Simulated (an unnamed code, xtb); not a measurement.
**Two structures of C2H2GaSn+**

We compare I, a singlet given by its coordinates, with II, a singlet given by its coordinates. Both are isolated ions in the gas phase, relaxed with r2SCAN-D4/def2-SVP.

I (Å):

```yaml
atoms:
  - { symbol: C, position_ang: [-1.2946, -0.1787, 0.5007] }
  - { symbol: C, position_ang: [-0.4783, 0.4579, -0.3667] }
  - { symbol: Ga, position_ang: [-3.3764, -0.4881, -0.0689] }
  - { symbol: Sn, position_ang: [1.1574, 0.2774, 0.9832] }
  - { symbol: H, position_ang: [-0.7609, 0.8443, -1.3528] }
  - { symbol: H, position_ang: [-0.9332, -0.5547, 1.5110] }
```

Close contacts (Å): C1–C2 1.35, C1–Ga3 2.18, C1–Sn4 2.54, C2–Sn4 2.13, C1–H6 1.14, C2–H5 1.10, Sn4–H6 2.31.

II (Å):

```yaml
atoms:
  - { symbol: C, position_ang: [-2.3856, -0.5159, 0.8221] }
  - { symbol: C, position_ang: [-1.8451, 0.4492, 0.0458] }
  - { symbol: Ga, position_ang: [-0.6575, -0.6256, 1.7475] }
  - { symbol: Sn, position_ang: [0.2373, 1.3624, 0.0454] }
  - { symbol: H, position_ang: [-3.4019, -0.9261, 0.7847] }
  - { symbol: H, position_ang: [-2.4429, 0.9367, -0.7530] }
```

Close contacts (Å): C1–C2 1.35, C1–Ga3 1.96, C2–Sn4 2.27, Ga3–Sn4 2.77, C1–H5 1.10, C2–H6 1.11.

Energies in hartree; the thermal terms are from r2SCAN-D4/def2-SVP harmonic frequencies (ideal gas, rigid rotor, one conformer each, 600 K, 1 atm) and include the zero-point energy:

```
                               I            II
E, CCSD(T)/def2-SVP  −2213.485576  −2213.483566
    E, MP2/def2-SVP  −2213.438263  −2213.439761
  E, MP2/def2-TZVPP  −2214.057596  −2214.058510
  zero-point energy      0.028625      0.029471
       H(600 K) − E      0.045399      0.045809
       G(600 K) − E     −0.046772     −0.042990
```

Problem. Correct the CCSD(T) difference for the basis set by the MP2 change, then work out ΔE, ΔE₀, ΔH and ΔG for I → II in kcal/mol (1 Eh = 627.51 kcal/mol) and the equilibrium ratio [II]/[I].

Solution. 1. Differences II − I: CCSD(T) +0.002010, MP2 in the small set −0.001498, MP2 in the large set −0.000914 Eh.
2. ΔE = +0.002010 + (−0.000914 − (−0.001498)) = +0.002594 Eh = +1.63 kcal/mol.
3. ΔE₀ = ΔE + ΔZPE = +0.002594 + (+0.000846) Eh = +2.16 kcal/mol.
4. ΔH = ΔE + (+0.000410) Eh = +1.89 kcal/mol.
5. ΔG = ΔE + (+0.003782) Eh = +4.00 kcal/mol, so ΔS = (ΔH − ΔG)/T = −14.8 J/(mol K).
6. kT = 1.9001 mEh, so K = [II]/[I] = exp(−ΔG/kT) = exp(−3.36) ≈ 0.035.

Structure I is favoured at this temperature. An error of 1 kcal/mol in ΔG would change K by a factor of 2.3. r2SCAN-D4/def2-SVP, MP2/def2-SVP gave ΔE the other sign. Mirror images and further conformers aren't counted.

Other levels gave ΔE = −1.2 (r2SCAN-D4/def2-SVP); +5.5 (HF/def2-SVP); −0.9 (MP2/def2-SVP); +1.3 (CCSD(T)/def2-SVP) kcal/mol. The correlated steps freeze 15 core orbitals; the filled d shell of Ga and Sn is correlated, in a basis made for valence electrons. Atoms past krypton carry core potentials in the def2 sets, without spin–orbit terms. Programs: unnamed code.
